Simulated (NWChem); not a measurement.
# CH$_{7}$AlS; SMILES of its parts S.[AlH2][CH3]

```xyz
10

Al    -0.7746    -0.8192     0.0000
H     -1.5858    -0.6674     1.3850
H     -1.5861    -0.6658    -1.3846
C      0.9448    -1.8081    -0.0001
H      1.5588    -1.6098    -0.9048
H      0.7548    -2.9041     0.0135
H      1.5701    -1.5901     0.8923
S      0.1009     1.6227     0.0002
H      1.0397     1.4853     0.9804
H      1.0353     1.4865    -0.9846
```
Atoms are numbered in this order, from 1.

Computed with NWChem. Pople sets run with spherical d functions. Coordinates come from a PBE-D3(BJ)/def2-SVP optimisation. Total energies compare along this basis series because the functional is fixed.

| level | basis functions | energy (Ha) | highest occupied level (eV) | orbital gap (eV) | dipole (D) |
|---|---|---|---|---|---|
| PBE/STO-3G | 30 | -674.7063 | -3.36 | 6.94 | 3.63 |
| PBE/3-21G | 49 | -678.9820 | … | … | … |
| PBE/6-31G* | 64 | -682.4967 | -6.04 | 4.58 | 3.79 |
| PBE/6-31+G* | 76 | -682.5021 | -6.23 | 4.68 | 3.71 |
| PBE/6-311G** | 112 | -682.5735 | -6.26 | 4.69 | 3.66 |
| PBE/6-311++G** | 131 | -682.5752 | -6.28 | 4.65 | 3.64 |

Task: Fill in the missing entries.

Result: 
- PBE/3-21G, highest occupied level (eV): -6.15
- PBE/3-21G, orbital gap (eV): 5.00
- PBE/3-21G, dipole (D): 3.93
